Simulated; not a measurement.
Reactions of BCl3H2Si (`B[Si](Cl)(Cl)Cl`).

Isolated molecules relaxed with PBE0-D4/def2-TZVP; ΔE leaves out vibrations. CBS: MP2 limit from def2 TZ/QZ plus the TZ coupled-cluster correction, frozen cores. This one scheme is used for every species, atoms too. Functionals use def2-TZVPP. No spin–orbit coupling; open shells (•) take unrestricted orbitals. Spin–orbit coupling would lower the free atoms: a little for B, Cl, Si. Elements past krypton have def2 core potentials. For I outer-core shells are correlated without core-valence functions, so the limit isn't a true one: a few kJ/mol of doubt a bond, and 10 to 20 or more in all where bonds break to atoms. Each species was taken in one conformer, which may not be the lowest. Close contacts that the SMILES don't draw, and that count in the energies: H···Al 2.02 Å in `B[NH][Al]([F])[SH]`.

```csv
reaction,PBE0-D4 (kJ/mol),CCSD(T)/CBS(def2) (kJ/mol)
`B[Si](Cl)(Cl)Cl` + `N=C=N` → `BN=C=N` + trichlorosilane,-133,-132
`B[Si](Cl)(Cl)Cl` + `OBC(F)Cl` → `BC(Cl)BO` + `F[Si](Cl)(Cl)Cl`,-253,-267
`B[Si](Cl)(Cl)Cl` → `BCl` + `Cl[Si]Cl`,137,129
`B[Si](Cl)(Cl)Cl` → B• + 3 Cl• + 2 H• + Si•,2263,2245
`B[Si](Cl)(Cl)Cl` + HI → `Cl[Si](Cl)(Cl)I` + BH₃,-79,-87
`B[Si](Cl)(Cl)Cl` + `NCS` → `BNCS` + trichlorosilane,-173,-176
`B[Si](Cl)(Cl)Cl` + `[NH2][Al]([F])[SH]` → `B[NH][Al]([F])[SH]` + trichlorosilane,-140,-141
`B[Si](Cl)(Cl)Cl` + `CC(C)N` → `CC(C)N[Si](Cl)(Cl)Cl` + BH₃,-79,-88
`B[Si](Cl)(Cl)Cl` + H₂ → trichlorosilane + BH₃,-23,-31
`B[Si](Cl)(Cl)Cl` + `F[SiH2]N[SiH3]` → trichlorosilane + `BN([SiH3])[SiH2]F`,-130,-137
```

Largest T1 diagnostic: 0.017, for `N=C=N`.

Wall times of runs on species here (2 to 16 atoms): PBE0-D4/def2-TZVPP single point (21 runs), 0.05 to 4.1 s each on 2 to 4 threads, plus one NVIDIA H100 GPU for one of the runs; PBE0-D4/def2-TZVP vibrational analysis (19 runs), 0.15 s to 2.9 min each on 2 to 4 threads, plus one NVIDIA H100 GPU for 2 of the runs. They ran on various AMD EPYC, Arm Neoverse and Intel Xeon processors (where recorded). Some hosts and some GPUs were shared, and the program was a development build.
